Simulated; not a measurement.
Lv I, configuration [Rn] 5f14 6d10 7s2 7p4 (a chosen configuration; the ground configuration is not known). Calculated with a radial shooting solver on a logarithmic mesh with Libxc functionals: Dirac Kohn-Sham, PBE, spin-unpolarised, spherical densities, finite nucleus; open shells are shared between the two j in proportion to 2j + 1; Fermi nuclear charge, rms radius 6.12 fm (estimated from 0.836 A^(1/3) + 0.57 fm). Some entries of the table are withheld. Estimate them.

orbital,occ.,eigenvalue (eV),r(max) (bohr),<1/r> (bohr^-1)
1s1/2,2,-210980.5,0.004763,204.4
2s1/2,2,-43649.62,0.03223,55.60
2p1/2,2,-42722.45,0.02033,57.02
2p3/2,4,-29404.00,0.03314,30.00
3s1/2,2,-11800.58,0.09351,19.22
3p1/2,2,(1),0.08446,19.46
3p3/2,4,(2),0.1091,12.29
3d3/2,4,-7257.813,0.08220,12.19
3d5/2,6,-6731.341,0.08808,11.21
4s1/2,2,-3437.937,0.2075,8.117
4p1/2,2,-3187.367,0.2012,8.097
4p3/2,4,-2253.038,0.2460,5.671
4d3/2,4,-1855.961,0.2320,5.504
4d5/2,6,-1711.468,0.2431,5.154
4f5/2,6,-1191.928,0.1977,4.946
4f7/2,8,-1148.918,0.2024,4.816
5s1/2,2,(3),0.4117,(4)
5p1/2,2,-813.7723,0.4135,3.667
5p3/2,4,-539.3394,0.4963,2.730
5d3/2,4,-369.1583,0.5098,2.532
5d5/2,6,-331.3750,0.5322,2.387
6s1/2,2,-188.2950,0.8033,1.701
6p1/2,2,-144.1391,0.8357,1.598
5f5/2,6,-128.2172,0.5619,2.045
5f7/2,8,-119.6905,0.5736,1.991
6p3/2,4,-81.4755,1.023,1.197
6d3/2,4,-29.0925,1.182,0.9594
6d5/2,6,-23.5240,1.249,0.8916
7s1/2,2,-20.9747,1.748,0.6649
7p1/2,1.33333,-10.4750,1.982,0.5541
7p3/2,2.66667,-4.0516,2.714,0.3749

Answer. 
(1) 3p1/2 eigenvalue (eV): -11307.80
(2) 3p3/2 eigenvalue (eV): -8067.235
(3) 5s1/2 eigenvalue (eV): -929.3142
(4) 5s1/2 <1/r> (bohr^-1): 3.751

The run behind this needed 0.18 s (wall time) on one thread (processor not recorded).
